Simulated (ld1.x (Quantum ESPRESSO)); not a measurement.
## Building the TM potential for Np (Wu–Cohen, scalar-relativistic).

Input for ld1.x (Quantum ESPRESSO) 7.5:

```
&input
   title='Np', zed=93., rel=1, dft='WC', iswitch=3,
   config='[Rn] 5f3.5 6d1.5 7s2 7p0',
   nld=4, rlderiv=3.90, eminld=-4.0, emaxld=5.0, deld=0.02
 /
 &inputp
   pseudotype=2, tm=.true., lloc=0,
   nlcc=.true., rcore=1.25,
   file_pseudopw='Np.UPF', file_wfcaegen='ae.wfc', file_wfcncgen='nc.wfc', file_beta='beta', file_chi='chi'
 /
4
6P  2  1   6.00   0.00  2.90  2.90  0.0
6D  3  2   1.50   0.00  2.95  2.95  0.0
5F  4  3   3.50   0.00  1.85  1.85  0.0
7S  1  0   2.00   0.00  3.60  3.60  0.0
 &test
   configts(1)='5f3.5 6p6 6d1.5 7s2 7p0'
 /
```

Command:

```bash
ld1.x < Np.in > Np.out
```

Output (shortened: banner, matrices, multipoles, cross overlaps and the repeated all-electron block are left out):

```
Program LD1 v.7.5
     --------------------------- All-electron run ----------------------------

     Np
     scalar relativistic calculation

     atomic number is 93.00
     dft =WC   lsd =0 sic =0 latt =0  beta=0.20 tr2=1.0E-14
     Exchange-correlation= WC
                           (   1   4  11   4   0   0   0)
     mesh =1293 r(mesh) = 101.23054 a.u. xmin = -7.00 dx = 0.01250
     1 Ry =  13.60569312 eV, c = 137.03599908

     n l     nl                  e(Ry)          e(Ha)          e(eV)
     1 0     1S 1( 2.00)     -8762.7433     -4381.3716   -119223.1957
     2 0     2S 1( 2.00)     -1645.3648      -822.6824    -22386.3288
     2 1     2P 1( 6.00)     -1360.8135      -680.4067    -18514.8103
     3 0     3S 1( 2.00)      -417.1005      -208.5503     -5674.9420
     3 1     3P 1( 6.00)      -338.3754      -169.1877     -4603.8315
     4 0     4S 1( 2.00)      -107.1730       -53.5865     -1458.1628
     4 1     4P 1( 6.00)       -81.4839       -40.7419     -1108.6448
     3 2     3D 1(10.00)      -271.4593      -135.7297     -3693.3923
     5 0     5S 1( 2.00)       -24.1339       -12.0669      -328.3582
     5 1     5P 1( 6.00)       -16.1414        -8.0707      -219.6145
     4 2     4D 1(10.00)       -56.1037       -28.0518      -763.3295
     6 0     6S 1( 2.00)        -3.7791        -1.8895       -51.4168
     5 2     5D 1(10.00)        -7.8479        -3.9240      -106.7765
     4 3     4F 1(14.00)       -29.3448       -14.6724      -399.2568
     6 1     6P 1( 6.00)        -1.8420        -0.9210       -25.0624
     5 3     5F 1( 3.50)        -0.4285        -0.2142        -5.8299
     6 2     6D 1( 1.50)        -0.1976        -0.0988        -2.6889
     7 0     7S 1( 2.00)        -0.3338        -0.1669        -4.5423
     7 1     7P 1( 0.00)        -0.0833        -0.0416        -1.1331

     final scf error:  3.1E-15 reached in  34 iterations

     Etot =  -57531.164303 Ry,  -28765.582151 Ha, -782751.366512 eV

     Ekin =   68075.233818 Ry,   34037.616909 Ha,  926210.740601 eV
     Encl = -145998.941064 Ry,  -72999.470532 Ha,-1986416.788405 eV
     Eh   =   21351.233172 Ry,   10675.616586 Ha,  290498.326341 eV
     Exc  =    -958.690228 Ry,    -479.345114 Ha,  -13043.645048 eV

     normalization and overlap integrals

     s(1S/1S) =  1.000000  <r> =   0.0134  <r2> =    0.0003  r(max) =   0.0080
     s(2S/2S) =  1.000000  <r> =   0.0563  <r2> =    0.0038  r(max) =   0.0476
     s(2P/2P) =  1.000000  <r> =   0.0527  <r2> =    0.0034  r(max) =   0.0410
     s(3S/3S) =  1.000000  <r> =   0.1454  <r2> =    0.0242  r(max) =   0.1343
     s(3P/3P) =  1.000000  <r> =   0.1500  <r2> =    0.0261  r(max) =   0.1377
     s(4S/4S) =  1.000000  <r> =   0.3146  <r2> =    0.1116  r(max) =   0.2989
     s(4P/4P) =  1.000000  <r> =   0.3395  <r2> =    0.1308  r(max) =   0.3222
     s(3D/3D) =  1.000000  <r> =   0.1365  <r2> =    0.0218  r(max) =   0.1127
     s(5S/5S) =  1.000000  <r> =   0.6522  <r2> =    0.4753  r(max) =   0.6172
     s(5P/5P) =  1.000000  <r> =   0.7350  <r2> =    0.6060  r(max) =   0.6907
     s(4D/4D) =  1.000000  <r> =   0.3520  <r2> =    0.1425  r(max) =   0.3222
     s(6S/6S) =  1.000000  <r> =   1.4280  <r2> =    2.2769  r(max) =   1.3066
     s(5D/5D) =  1.000000  <r> =   0.8601  <r2> =    0.8397  r(max) =   0.7826
     s(4F/4F) =  1.000000  <r> =   0.3474  <r2> =    0.1411  r(max) =   0.2808
     s(6P/6P) =  1.000000  <r> =   1.7648  <r2> =    3.5066  r(max) =   1.5760
     s(5F/5F) =  1.000000  <r> =   1.3693  <r2> =    2.3247  r(max) =   1.0176
     s(6D/6D) =  1.000000  <r> =   3.0863  <r2> =   11.3929  r(max) =   2.2931
     s(7S/7S) =  1.000000  <r> =   3.8884  <r2> =   17.0787  r(max) =   3.3364
     s(7P/7P) =  1.000000  <r> =   5.8876  <r2> =   40.1012  r(max) =   4.7346

     ------------------------ End of All-electron run ------------------------

     --------------------- Generating NC pseudopotential ---------------------

      Generating local pot.: lloc=0, matching radius rcloc =   3.6000

      Computing core charge for nlcc:

       r > 1.26 : true rho core
       r < 1.26 : rho core = a sin(br)/r    a=  12.69  b=   2.10

      Integrated core pseudo-charge :  10.48

      Wfc   6P  rcut= 2.908  Using Troullier-Martins method

      Wfc   6D  rcut= 2.981  Using Troullier-Martins method

      Wfc   5F  rcut= 1.854  Using Troullier-Martins method

     ------------------- End of pseudopotential generation -------------------

     Computing logarithmic derivative in   3.90075
     Computing logarithmic derivative in   3.90075
     Computing the partial wave expansion
       no projector for channel:   0
     R is outside the sphere for l=    1 j= 0.00
     R is outside the sphere for l=    2 j= 0.00
     R is outside the sphere for l=    3 j= 0.00

     ---------------------- Testing the pseudopotential ----------------------

     Np
     scalar relativistic calculation

     atomic number is 93.00   valence charge is 13.00
     dft =WC   lsd =0 sic =0 latt =0  beta=0.20 tr2=1.0E-14
     mesh =1293 r(mesh) = 101.23054 xmin = -7.00 dx = 0.01250

     n l     nl             e AE (Ry)        e PS (Ry)    De AE-PS (Ry)
     4 3     5F   1( 3.50)       -0.42849       -0.42849       -0.00000
     2 1     6P   1( 6.00)       -1.84205       -1.84205       -0.00000
     3 2     6D   1( 1.50)       -0.19763       -0.19763        0.00000
     1 0     7S   1( 2.00)       -0.33385       -0.33385        0.00000
     3 1     7P   1( 0.00)       -0.08328       -0.06561       -0.01767  !

     eps = 2.9E-15  iter =  6

     Etot =  -57531.164303 Ry,  -28765.582151 Ha, -782751.366512 eV
     Etotps =  -101.856547 Ry,     -50.928274 Ha,   -1385.828927 eV

     Ekin =      54.228772 Ry,      27.114386 Ha,     737.820033 eV
     Encl =    -127.576857 Ry,     -63.788428 Ha,   -1735.771562 eV
     Ehrt =      74.660972 Ry,      37.330486 Ha,    1015.814268 eV
     Ecxc =     -30.657291 Ry,     -15.328645 Ha,    -417.113688 eV
     (Ecc =     -15.686757 Ry,      -7.843378 Ha,    -213.429196 eV)
     Epseu=     -72.512144 Ry,     -36.256072 Ha,    -986.577977 eV

     ---------------------- End of pseudopotential test ----------------------
```

Generation and configuration tests took about 2 s on one core of a shared server CPU.

Transferability test of the new file with ld1.x, input:

```
&input
   title='Np', zed=93., rel=1, dft='WC', iswitch=2,
   config='[Rn] 5f3.5 6d1.5 7s2 7p0'
 /
 &test
   file_pseudo='Np.UPF', nconf=8,
   configts(1)='5f3.5 6p6 6d1.5 7s2 7p0',
   configts(2)='5f4 6p6 6d1 7s2 7p0',
   configts(3)='5f4 6p6 6d1 7s1 7p0',
   configts(4)='5f4 6p6 6d1 7s0 7p0',
   configts(5)='5f4 6p6 6d2 7s1 7p0',
   configts(6)='5f4 6p6 6d1 7s1 7p1',
   configts(7)='5f5 6p6 6d1 7s0 7p0',
   configts(8)='5f4 6p6 6d0 7s0 7p0'
 /
```

```bash
ld1.x < Np.test.in > Np.test.out
```

Pseudopotential blocks of its output, shortened (energy terms left out; the distinct warnings before each block abridged to one line each):

```
     ---------------------- Testing the pseudopotential ----------------------

     n l     nl             e AE (Ry)        e PS (Ry)    De AE-PS (Ry)
     4 3     5F   1( 3.50)       -0.42849       -0.42849       -0.00000
     2 1     6P   1( 6.00)       -1.84205       -1.84205       -0.00000
     3 2     6D   1( 1.50)       -0.19763       -0.19763        0.00000
     1 0     7S   1( 2.00)       -0.33385       -0.33385        0.00000
     3 1     7P   1( 0.00)       -0.08328       -0.06561       -0.01767  !

     eps = 1.7E-15  iter =  7

     Etot =  -57531.164303 Ry,  -28765.582151 Ha, -782751.366512 eV
     Etotps =  -101.856548 Ry,     -50.928274 Ha,   -1385.828934 eV

     ---------------------- End of pseudopotential test ----------------------

          ---------------------- Testing the pseudopotential ----------------------

     n l     nl             e AE (Ry)        e PS (Ry)    De AE-PS (Ry)
     4 3     5F   1( 4.00)       -0.31283       -0.29155       -0.02129  !
     2 1     6P   1( 6.00)       -1.76296       -1.74706       -0.01590  !
     3 2     6D   1( 1.00)       -0.16797       -0.16612       -0.00184
     1 0     7S   1( 2.00)       -0.31912       -0.32152        0.00240
     3 1     7P   1( 0.00)       -0.07998       -0.06383       -0.01615  !

     eps = 6.2E-15  iter = 13

     Etot =  -57531.259847 Ry,  -28765.629924 Ha, -782752.666458 eV
     Etotps =  -101.945374 Ry,     -50.972687 Ha,   -1387.037477 eV
     dEtot_ae =      -0.095544 Ry
     dEtot_ps =      -0.088826 Ry,   Delta E=      -0.006718 Ry

     ---------------------- End of pseudopotential test ----------------------

          Warning: n=4, l=3 expected 0 nodes, found 1
     ---------------------- Testing the pseudopotential ----------------------

     n l     nl             e AE (Ry)        e PS (Ry)    De AE-PS (Ry)
     4 3     5F   1( 4.00)       -0.76629       -0.73905       -0.02725  !
     2 1     6P   1( 6.00)       -2.21872       -2.19952       -0.01920  !
     3 2     6D   1( 1.00)       -0.58243       -0.58051       -0.00192
     1 0     7S   1( 1.00)       -0.69504       -0.69912        0.00408
     3 1     7P   1( 0.00)       -0.38869       -0.35805       -0.03064  !

     eps = 6.2E-16  iter = 17

     Etot =  -57530.756183 Ry,  -28765.378092 Ha, -782745.813760 eV
     Etotps =  -101.438260 Ry,     -50.719130 Ha,   -1380.137832 eV
     dEtot_ae =       0.408120 Ry
     dEtot_ps =       0.418288 Ry,   Delta E=      -0.010168 Ry

     ---------------------- End of pseudopotential test ----------------------

          Warning: n=2, l=1 expected 0 nodes, found 1
     ---------------------- Testing the pseudopotential ----------------------

     n l     nl             e AE (Ry)        e PS (Ry)    De AE-PS (Ry)
     4 3     5F   1( 4.00)       -1.28691       -1.25293       -0.03398  !
     2 1     6P   1( 6.00)       -2.74022       -2.71808       -0.02214  !
     3 2     6D   1( 1.00)       -1.04935       -1.04826       -0.00109
     1 0     7S   1( 0.00)       -1.10512       -1.11261        0.00748  !
     3 1     7P   1( 0.00)       -0.73950       -0.69312       -0.04639  !

     eps = 5.7E-15  iter = 10

     Etot =  -57529.860361 Ry,  -28764.930181 Ha, -782733.625482 eV
     Etotps =  -100.536338 Ry,     -50.268169 Ha,   -1367.866557 eV
     dEtot_ae =       1.303942 Ry
     dEtot_ps =       1.320210 Ry,   Delta E=      -0.016269 Ry

     ---------------------- End of pseudopotential test ----------------------

          ---------------------- Testing the pseudopotential ----------------------

     n l     nl             e AE (Ry)        e PS (Ry)    De AE-PS (Ry)
     4 3     5F   1( 4.00)       -0.25339       -0.22546       -0.02793  !
     2 1     6P   1( 6.00)       -1.70498       -1.68584       -0.01915  !
     3 2     6D   1( 2.00)       -0.13416       -0.13293       -0.00123
     1 0     7S   1( 1.00)       -0.29498       -0.29908        0.00410
     3 1     7P   1( 0.00)       -0.07081       -0.05820       -0.01261  !

     eps = 9.2E-15  iter = 15

     Etot =  -57531.103744 Ry,  -28765.551872 Ha, -782750.542564 eV
     Etotps =  -101.784267 Ry,     -50.892133 Ha,   -1384.845496 eV
     dEtot_ae =       0.060559 Ry
     dEtot_ps =       0.072281 Ry,   Delta E=      -0.011722 Ry

     ---------------------- End of pseudopotential test ----------------------

          ---------------------- Testing the pseudopotential ----------------------

     n l     nl             e AE (Ry)        e PS (Ry)    De AE-PS (Ry)
     4 3     5F   1( 4.00)       -0.41844       -0.41286       -0.00558  !
     2 1     6P   1( 6.00)       -1.86995       -1.87255        0.00260
     3 2     6D   1( 1.00)       -0.24925       -0.26439        0.01514  !
     1 0     7S   1( 1.00)       -0.38377       -0.40023        0.01646  !
     3 1     7P   1( 1.00)       -0.13116       -0.12193       -0.00923  !

     eps = 6.5E-15  iter = 15

     Etot =  -57531.013505 Ry,  -28765.506753 Ha, -782749.314809 eV
     Etotps =  -101.676444 Ry,     -50.838222 Ha,   -1383.378493 eV
     dEtot_ae =       0.150797 Ry
     dEtot_ps =       0.180104 Ry,   Delta E=      -0.029307 Ry

     ---------------------- End of pseudopotential test ----------------------

          ---------------------- Testing the pseudopotential ----------------------

     n l     nl             e AE (Ry)        e PS (Ry)    De AE-PS (Ry)
     4 3     5F   1( 5.00)       -0.46576       -0.40343       -0.06233  !
     2 1     6P   1( 6.00)       -1.97866       -1.93869       -0.03997  !
     3 2     6D   1( 1.00)       -0.44999       -0.45262        0.00264
     1 0     7S   1( 0.00)       -0.59974       -0.61634        0.01660  !
     3 1     7P   1( 0.00)       -0.33417       -0.31729       -0.01688  !

     eps = 8.8E-15  iter = 14

     Etot =  -57530.723480 Ry,  -28765.361740 Ha, -782745.368807 eV
     Etotps =  -101.344493 Ry,     -50.672247 Ha,   -1378.862075 eV
     dEtot_ae =       0.440823 Ry
     dEtot_ps =       0.512055 Ry,   Delta E=      -0.071231 Ry

     ---------------------- End of pseudopotential test ----------------------

          ---------------------- Testing the pseudopotential ----------------------

     n l     nl             e AE (Ry)        e PS (Ry)    De AE-PS (Ry)
     4 3     5F   1( 4.00)       -1.99127       -1.96223       -0.02904  !
     2 1     6P   1( 6.00)       -3.43289       -3.41500       -0.01789  !
     3 2     6D   1( 0.00)       -1.65405       -1.65457        0.00052
     1 0     7S   1( 0.00)       -1.62360       -1.63445        0.01085  !
     3 1     7P   1( 0.00)       -1.17668       -1.09862       -0.07805  !

     eps = 7.4E-15  iter =  8

     Etot =  -57528.514174 Ry,  -28764.257087 Ha, -782715.309676 eV
     Etotps =   -99.190064 Ry,     -49.595032 Ha,   -1349.549575 eV
     dEtot_ae =       2.650129 Ry
     dEtot_ps =       2.666484 Ry,   Delta E=      -0.016355 Ry

     ---------------------- End of pseudopotential test ----------------------
```
